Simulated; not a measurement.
Values are calculated unless marked as measured or tabulated.
All-electron atom: O3+ in [He] 2s1 2p1 3p1 (not the ground configuration).

Code: a radial shooting solver on a logarithmic mesh with Libxc functionals. Model: scalar-relativistic Kohn-Sham, Wu-Cohen GGA, spin-unpolarised, spherical densities, finite nucleus; Fermi nuclear charge, rms radius 2.6991 fm.

Energy parts (hartree):
total: -68.80800
kinetic: 68.80797
electron-nucleus: -150.72238
Hartree: 19.17368
exchange-correlation: -6.06727

Orbitals (lengths in bohr, moments of r in powers of bohr; r(max) is where P^2 peaks):
orbital  occ.  eigenvalue (hartree)     <r^4>  r(max)
1s          2             -22.18736  0.007428  0.1291
2s          1              -3.29406     1.905  0.7891
2p          1              -2.79139     1.718  0.6761
3s          0              -1.06455     76.86   2.353
3p          1              -0.93335     89.52   2.404
3d          0              -0.79483     76.99   2.085
4f          0              -0.36514     827.7   4.053

The highest occupied level is 3p at -25.398 eV. The configuration is held as typed, so some empty levels lie below it. The density falls to 0.001 e/bohr^3 at r = 3.72 bohr.

Time and hardware: the run behind this took 0.06 s of wall time on one thread (processor not recorded).
